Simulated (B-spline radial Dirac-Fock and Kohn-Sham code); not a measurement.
## Compton profile of Pu¹²⁺

System: Pu¹²⁺, 1s2 2s2 2p6 3s2 3p6 3d10 4s2 4p6 4d10 4f14 5s2 5p6 5d10 6s2 6p2.

Level of theory: the impulse approximation on configuration-average Dirac-Fock orbitals; a radial B-spline solver. pz is in atomic units of momentum; subshell profiles are per electron, for a selection of subshells; open shells are spread over both j values by their weights.

| pz | J total | J 3p3/2 | J 4s1/2 | J 4d5/2 | J 6p3/2 |
| --- | --- | --- | --- | --- | --- |
| 0 | 6.731 | 0.0369 | 0.111 | 0.0584 | 0.303 |
| 0.2 | 6.692 | 0.0369 | 0.111 | 0.0584 | 0.302 |
| 0.3 | 6.645 | 0.0369 | 0.110 | 0.0584 | 0.302 |
| 0.4 | 6.580 | 0.0369 | 0.110 | 0.0584 | 0.300 |
| 0.5 | 6.499 | 0.0369 | 0.109 | 0.0584 | 0.296 |
| 0.6 | 6.404 | 0.0369 | 0.108 | 0.0584 | 0.289 |
| 0.8 | 6.181 | 0.0369 | 0.106 | 0.0584 | 0.266 |
| 1 | 5.933 | 0.0369 | 0.104 | 0.0584 | 0.231 |
| 1.2 | 5.679 | 0.0369 | 0.101 | 0.0584 | 0.186 |
| 1.4 | 5.436 | 0.0369 | 0.0974 | 0.0584 | 0.141 |
| 1.6 | 5.209 | 0.0369 | 0.0935 | 0.0584 | 0.100 |
| 1.8 | 5.000 | 0.0369 | 0.0894 | 0.0584 | 0.0690 |
| 2 | 4.803 | 0.0369 | 0.0850 | 0.0584 | 0.0484 |
| 2.5 | 4.318 | 0.0368 | 0.0732 | 0.0581 | 0.0312 |
| 3 | 3.815 | 0.0367 | 0.0613 | 0.0576 | 0.0304 |
| 4 | 2.935 | 0.0362 | 0.0397 | 0.0552 | 0.0167 |
| 5 | 2.403 | 0.0353 | 0.0244 | 0.0502 | 0.00550 |
| 7 | 1.807 | 0.0319 | 0.0126 | 0.0342 | 0.00340 |
| 10 | 1.120 | 0.0237 | 0.0114 | 0.0123 | 0.000989 |
| 15 | 0.5541 | 0.00973 | 0.00415 | 0.00255 | 0.000358 |
| 20 | 0.3189 | 0.00316 | 0.00127 | 0.00231 | 0.000177 |
| 30 | 0.1296 | 0.00160 | 0.000905 | 0.000980 | 2.58e-05 |
| 40 | 0.06263 | 0.00128 | 0.000272 | 0.000264 | 2.30e-05 |
| 60 | 0.02066 | 0.000380 | 3.69e-05 | 2.07e-05 | 7.59e-06 |
| 100 | 0.004957 | 2.93e-05 | 2.46e-05 | < 1e-6 | < 1e-6 |

J(0) = 6.731. The 6s1/2 subshell gives the largest part, 12 %.

Mean momentum ⟨p⟩ by subshell (a.u.): 1s1/2 116, 2s1/2 41.2, 2p1/2 53.4, 2p3/2 42.4, 3s1/2 20.4, 3p1/2 24.2, 3p3/2 20.9, 3d3/2 25.1, 3d5/2 24.2, 4s1/2 10.9, 4p1/2 12.3, 4p3/2 10.9, 4d3/2 12.3, 4d5/2 11.9, 4f5/2 13.1, 4f7/2 12.9, 5s1/2 5.56, 5p1/2 5.99, 5p3/2 5.40, 5d3/2 5.62, 5d5/2 5.44, 6s1/2 2.98, 6p1/2 3.14, 6p3/2 2.90.

Values without a named source are computed, but for edge energies of neutral atoms, which are taken from tables.
